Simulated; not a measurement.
The numbers below are computed, except where a source is named.
Problem. Valence configurations of the astatine ion At+. Level of theory: scalar-relativistic Kohn-Sham, r2SCAN, spin-polarised, spherical densities, finite nucleus; open shells are filled with parallel spins first (spin-orbit coupling, left out, can overturn this in heavy ions); meta-GGA in the generalised Kohn-Sham scheme; Fermi nuclear charge, rms radius 5.5391 fm (a radial shooting solver on a logarithmic mesh with Libxc functionals). Order these by energy: [Hg] 6p4; [Xe] 4f14 5d10 6p6; [Xe] 4f13 5d9 6s2 6p6; [Xe] 4f14 5d8 6s2 6p6; [Xe] 4f13 5d10 6s2 6p5; [Xe] 4f14 5d9 6s2 6p5; [Xe] 4f14 5d10 6s1 6p5; [Xe] 4f13.5 5d10 6s2 6p4.5.

Solution. From the lowest, in eV above it: [Hg] 6p4 0.000; [Xe] 4f14 5d10 6s1 6p5 13.698; [Xe] 4f14 5d10 6p6 28.777; [Xe] 4f14 5d9 6s2 6p5 37.007; [Xe] 4f14 5d8 6s2 6p6 76.440; [Xe] 4f13.5 5d10 6s2 6p4.5 98.295; [Xe] 4f13 5d10 6s2 6p5 201.31; [Xe] 4f13 5d9 6s2 6p6 243.45. NIST lists [Hg] 6p4 as the ground configuration; this level of theory agrees among the configurations tried. The energies are those of spherical high-spin densities, not of single terms.

Cost: 8 timed runs behind this took 0.24 to 0.29 s of wall time each (median 0.27 s), on one thread (processor not recorded).
